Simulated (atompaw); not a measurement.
# Logarithmic derivatives: plutonium (Pu), PAW (atompaw)

* Element: Pu
* Generator: atompaw 4.2.0.5
* Type: PAW
* Functional: LDA (PW92)
* Relativity: scalar-relativistic
* Frozen core: [Xe] 4f14 5d10
* Valence charge: 16
* Reference configuration: 5f6 6s2 6p6 6d0 7s1 7p1
* Partial waves: 6s (bound): rc 1.95 bohr; 7s (bound): rc 2.90 bohr; 6p (bound): rc 2.25 bohr; 7p (bound): rc 2.70 bohr; 6d (bound, empty): rc 2.90 bohr; 6d channel at 1.6 Ry: rc 2.90 bohr; 5f (bound): rc 2.90 bohr; 5f channel at 0.65 Ry: rc 2.90 bohr
* Local potential: bessel scheme, radius 2.40 bohr
* Core correction: smooth core density matched at 2.65 bohr
* Augmentation charge: besselshape compensation charge, radius 2.10 bohr; PAW radius 2.90 bohr; waves and projectors: custom rrkj gramschmidtortho

The phase is arctan(r·u′/u) with u = r·R(r), unwrapped; energies in Ry, scanned from -6 to 5 Ry. A pole is an energy at which the radial function vanishes at the test radius. The pseudo phase is shifted by a multiple of π to meet the all-electron one at the reference energy, and phase errors are pseudo minus all-electron; the curves can meet again beyond the range given. Levels narrower than the energy grid can be missing from the lists of poles.

Q: For each channel, where are the poles, and over which energies does the pseudopotential scatter like the atom?

A:

| channel | radius (bohr) | reference energy (Ry) | poles, all-electron | poles, pseudo | unbroken range about the reference energy with phases within 0.05 rad | phase error 1 Ry above the reference energy (rad) |
| --- | --- | --- | --- | --- | --- | --- |
| s | 2.91 | -0.37 | -3.67, 2.66 | -3.67, 2.06 | below 1.9 | -0.030 |
| p | 2.91 | -0.13 | -1.50, 4.61 | -1.50, 4.36 | the whole range | -0.002 |
| d | 2.91 | -0.19 | 0.99 | 0.99 | below 3.1 | -0.000 |
| f | 2.91 | -0.27 | -0.15, 4.19 | -0.15 | below 1.5 | +0.000 |

Phases in the d channel:

```csv
E (Ry),all-electron,pseudo
-6.00,1.425,1.424
-5.52,1.419,1.417
-5.04,1.411,1.409
-4.56,1.401,1.400
-4.08,1.390,1.389
-3.60,1.377,1.375
-3.12,1.359,1.358
-2.64,1.336,1.335
-2.16,1.303,1.302
-1.68,1.251,1.250
-1.20,1.153,1.152
-0.72,0.893,0.892
-0.24,-0.270,-0.270
0.24,-1.272,-1.272
0.72,-1.505,-1.506
1.20,-1.610,-1.610
1.68,-1.685,-1.685
2.16,-1.760,-1.761
2.64,-1.863,-1.871
3.12,-2.062,-2.118
3.60,-2.657,-3.115
4.08,-3.860,-4.240
4.56,-4.328,-4.513
```

Time and hardware: the atompaw run behind this took 20 s (wall time) on one thread (processor not recorded).
